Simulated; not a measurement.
Exchange energies: the exact (Fock) value of the Kohn-Sham orbitals and density-functional approximations, as 100 (|E| - |E exact|)/|E exact|, negative where the magnitude is too small. Species: Hg+ [Xe] 4f14 5d10 6s1; Eu2+ [Xe] 4f7; Yb [Xe] 4f14 6s2; Ag36+ [Ne] 3s1; Sr2+ [Kr]. Method: non-relativistic Kohn-Sham, exchange-only LDA, spin-polarised, spherical densities, point nucleus; computed with a radial shooting solver on a logarithmic mesh with Libxc functionals. Every spin shell is full or empty, so the densities are truly spherical. Functionals are evaluated on that one density, not self-consistently.

functional,Hg+,Eu2+,Yb,Ag36+,Sr2+
exact (hartree),-344.737,-229.934,-275.620,-79.0687,-101.526
LDA,-3.77,-4.20,-3.78,-7.88,-5.44
B88,+0.09,+0.19,+0.36,-0.19,+0.05
PBEsol,-1.77,-1.90,-1.62,-3.58,-2.50
revPBE,-0.23,-0.13,+0.03,-0.36,-0.25
RPBE,-0.20,-0.09,+0.07,-0.24,-0.19
PW91,+0.07,+0.16,+0.34,-0.38,0.00
PW86,-0.37,-0.15,-0.04,+0.09,-0.02
OPTX,+1.92,+1.69,+2.01,+0.10,+0.92
G96,+0.49,+0.55,+0.74,+0.02,+0.33
EV93,-0.49,-0.29,-0.18,+0.83,-0.09
revTPSS,-0.88,-0.79,-0.64,-0.81,-0.84
MS2,-0.65,-0.51,-0.39,-0.21,-0.46
Tao-Mo,-0.81,-0.70,-0.56,-0.55,-0.70
MVS,+0.09,+0.15,+0.25,-0.40,+0.04

Run times: 5 timed runs behind this needed 0.1 to 0.33 s of wall time each (median 0.27 s), on one thread (processor not recorded).
